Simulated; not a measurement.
The gradient vanishes at this geometry of GeC(CH3)2 (point group C3v).

```xyz
10

Ge    -0.0002     0.0000    -0.6501
C     -0.0001     0.0000     0.9977
C      0.0000     0.0000    -2.5839
H      1.0288     0.0000    -2.9355
H     -0.5143    -0.8909    -2.9357
H     -0.5143     0.8909    -2.9357
C      0.0000     0.0000     2.4603
H     -1.0191     0.0000     2.8611
H      0.5096    -0.8826     2.8610
H      0.5096     0.8826     2.8610
```
Charge 0, spin multiplicity 1.

A frequency calculation with B3LYP (VWN5)-D3(BJ)/def2-TZVP, restricted as run follows. What does it show?

Saddle of order 2, 246i, 246i cm⁻¹ (smaller imaginary values count as noise). Vibrational wavenumbers (cm⁻¹): 246i, 246i, 9i, 154, 154, 552, 694, 837, 838, 1017, 1017, 1278, 1395, 1460, 1460, 1466, 1466, 1488, 2992, 3039, 3039, 3065, 3156, 3156. The lowest imaginary mode moves mainly C2, H5, H6, H9, H10. Stepping along it and relaxing lowers the energy by 11.1 kcal/mol: the network is kept, and the end is three-dimensional, 9 bonds (1 C with 2 neighbours, 2 C with 4 neighbours, 1 Ge with 2 neighbours), SMILES C[C]#[Ge][CH3] (that point against this one: C–Ge 1.74/2.00 against 1.65/1.93 Å; sorted bond angles differing by up to 61°), and the point group is then Cs (minimum). The finite-difference Hessian keeps the D3 coordination weights fixed. Another start of this set ends 36.0 kcal/mol lower than the final point (C[C](C)=[Ge]; C2v).
